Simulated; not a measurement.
Reactions of `C[SiH2][SiH](C)Cl`.

Gas-phase electronic energies from the program, PBE0-D4/def2-TZVP geometries. CBS: MP2 limit from def2 TZ/QZ plus the TZ coupled-cluster correction, frozen cores. This one scheme is used for every species. Functionals use def2-TZVPP. def2 core potentials past Kr. For Ga, Ge, I, Te outer-core shells are correlated without core-valence functions, which leaves a few kJ/mol of doubt a bond. Scalar relativity is left out up to krypton. One conformer a species, not always the lowest.

```json
{"reaction": "`C[SiH2][SiH](C)Cl` + HI → `C[SiH](Cl)I` + `C[SiH3]`", "PBE-D4 (kJ/mol)": "-79", "B2PLYP (kJ/mol)": "-94", "r2SCAN-D4 (kJ/mol)": "-89", "CCSD(T)/CBS(def2) (kJ/mol)": "-94"}
{"reaction": "`C[SiH2][SiH](C)Cl` + `BS` → `BS[SiH2]C` + `C[SiH2]Cl`", "PBE-D4 (kJ/mol)": "-42", "B2PLYP (kJ/mol)": "-58", "r2SCAN-D4 (kJ/mol)": "-52", "CCSD(T)/CBS(def2) (kJ/mol)": "-57"}
{"reaction": "`C[SiH2][SiH](C)Cl` + `[F][Ga]([F])[SH]` → `C[S][Ga]([F])[F]` + `C[SiH2][SiH2]Cl`", "PBE-D4 (kJ/mol)": "61", "B2PLYP (kJ/mol)": "62", "r2SCAN-D4 (kJ/mol)": "65", "CCSD(T)/CBS(def2) (kJ/mol)": "63"}
{"reaction": "`C[SiH2][SiH](C)Cl` + `O[SiH3]` → `C[SiH](Cl)[SiH2]O` + `C[SiH3]`", "PBE-D4 (kJ/mol)": "2", "B2PLYP (kJ/mol)": "4", "r2SCAN-D4 (kJ/mol)": "3", "CCSD(T)/CBS(def2) (kJ/mol)": "5"}
{"reaction": "`C[SiH2][SiH](C)Cl` + H₂Te → `C[SiH2][TeH]` + `C[SiH2]Cl`", "PBE-D4 (kJ/mol)": "-54", "B2PLYP (kJ/mol)": "-67", "r2SCAN-D4 (kJ/mol)": "-61", "CCSD(T)/CBS(def2) (kJ/mol)": "-68"}
{"reaction": "`C[SiH2][SiH](C)Cl` + `CBN` → `CBNC` + `C[SiH2][SiH2]Cl`", "PBE-D4 (kJ/mol)": "78", "B2PLYP (kJ/mol)": "77", "r2SCAN-D4 (kJ/mol)": "83", "CCSD(T)/CBS(def2) (kJ/mol)": "80"}
{"reaction": "`C[SiH2][SiH](C)Cl` + `[SH][GeH3]` → `C[SiH2][GeH2][SH]` + `C[SiH2]Cl`", "PBE-D4 (kJ/mol)": "-18", "B2PLYP (kJ/mol)": "-24", "r2SCAN-D4 (kJ/mol)": "-21", "CCSD(T)/CBS(def2) (kJ/mol)": "-24"}
{"reaction": "`C[SiH2][SiH](C)Cl` + `S=CS` → `C[SiH2]C(=S)S` + `C[SiH2]Cl`", "PBE-D4 (kJ/mol)": "1", "B2PLYP (kJ/mol)": "-12", "r2SCAN-D4 (kJ/mol)": "-7", "CCSD(T)/CBS(def2) (kJ/mol)": "-12"}
```

Largest T1 diagnostic: 0.018, for `S=CS`.

Wall-clock times of runs on species here (2 to 14 atoms): PBE-D4/def2-TZVPP single point (20 runs), 0.3 to 6.5 s each on 2 to 4 threads, plus one NVIDIA H100 GPU for one of the runs; r2SCAN-D4/def2-TZVPP single point (20 runs), 0.6 to 10 s each on 2 to 4 threads, plus one NVIDIA H100 GPU for one of the runs; PBE0-D4/def2-TZVP relaxation (20 runs), 1.4 to 72 s each on 2 to 4 threads, plus one NVIDIA H100 GPU for one of the runs; PBE0-D4/def2-TZVP vibrational analysis (16 runs), 1.5 s to 7.8 min each on 2 to 4 threads. They ran on various AMD EPYC, Arm Neoverse and Intel Xeon processors (where recorded). Some hosts and some GPUs were shared, and the program was a development build.
